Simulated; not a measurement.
All-electron atom: Th IV in [Rn] 5f1. Calculated with a radial shooting solver on a logarithmic mesh with Libxc functionals: scalar-relativistic Kohn-Sham, PBEsol, spin-polarised, spherical densities, finite nucleus; open shells are filled with parallel spins first (spin-orbit coupling, left out, can overturn this in heavy ions); Fermi nuclear charge, rms radius 5.7848 fm.

Unscreened Slater integrals over Kohn-Sham orbitals (eV). They are taken over the spin-up orbitals.

\begin{tabular}{lr}
integral & value \\ \hline
F0(5f,5f) & 15.792 \\
F2(5f,5f) & 7.7519 \\
F4(5f,5f) & 4.9950 \\
F6(5f,5f) & 3.6394 \\
F0(5f,6p) & 14.049 \\
F2(5f,6p) & 6.7271 \\
G2(5f,6p) & 5.1272 \\
G4(5f,6p) & 3.6889 \\
F0(5f,6s) & 15.734 \\
G3(5f,6s) & 5.4812 \\
F0(5f,5d) & 19.204 \\
F2(5f,5d) & 8.5364 \\
F4(5f,5d) & 5.3249 \\
G1(5f,5d) & 9.6635 \\
G3(5f,5d) & 5.9182 \\
G5(5f,5d) & 4.2013 \\
F0(6p,6p) & 13.119 \\
F2(6p,6p) & 7.2156 \\
F0(6p,6s) & 14.232 \\
G1(6p,6s) & 8.9732 \\
F0(6p,5d) & 15.936 \\
F2(6p,5d) & 5.3895 \\
G1(6p,5d) & 1.6667 \\
G3(6p,5d) & 1.5739 \\
F0(6s,6s) & 15.855 \\
F0(6s,5d) & 18.630 \\
G2(6s,5d) & 3.3368 \\
F0(5d,5d) & 26.231 \\
F2(5d,5d) & 13.911 \\
F4(5d,5d) & 9.4557 \\
\end{tabular}

Derived for the open shells (J is the average intra-shell exchange parameter used in DFT+U). 5f: F4/F2 = 0.644, F6/F2 = 0.469, J = (286 F2 + 195 F4 + 250 F6)/6435 = 0.6373 eV.

Cost: the run behind this took 0.3 s of wall time on one thread (processor not recorded).
